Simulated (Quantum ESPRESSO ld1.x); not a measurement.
Task: The uranium ion U57+, 35 electrons, occupied as [Ar] 3d10 4s2 4p5 (the NIST ground configuration). Method: scalar-relativistic Kohn-Sham, LDA (Slater exchange, Perdew-Zunger correlation), spin-polarised, spherical densities, point nucleus; open shells are filled with parallel spins first; computed with ld1.x of Quantum ESPRESSO 7.5. Some entries of the table are withheld. Estimate them.

| orbital | occ. | eigenvalue (hartree) | <r> (bohr) |
|---|---|---|---|
| 1s up | 1 | -4383.77 | 0.01364 |
| 1s down | 1 | -4383.71 | 0.01364 |
| 2s up | 1 | -916.452 | 0.05723 |
| 2s down | 1 | -916.416 | 0.05723 |
| 2p up | 3 | -781.460 | 0.05333 |
| 2p down | 3 | -781.413 | 0.05333 |
| 3s up | 1 | -315.321 | 0.1458 |
| 3s down | 1 | -315.272 | 0.1458 |
| 3p up | 3 | -277.506 | 0.1492 |
| 3p down | 3 | -277.451 | 0.1492 |
| 3d up | 5 | -246.078 | 0.1350 |
| 3d down | 5 | -246.028 | 0.1350 |
| 4s up | 1 | -151.201 | 0.2902 |
| 4s down | 1 | -151.028 | 0.2902 |
| 4p up | 3 | -137.123 | (1) |
| 4p down | 2 | -136.949 | (2) |
| 4d up | 0 | -124.627 | 0.2993 |
| 4d down | 0 | -124.461 | 0.2993 |
| 5s up | 0 | (3) | 0.4886 |
| 5s down | 0 | (4) | 0.4889 |

Result: 
(1) 4p up <r> (bohr): 0.3031
(2) 4p down <r> (bohr): 0.3031
(3) 5s up eigenvalue (hartree): -88.3477
(4) 5s down eigenvalue (hartree): -88.2648

Time and hardware: the run behind this needed 0.72 s of wall time on one thread (processor not recorded).
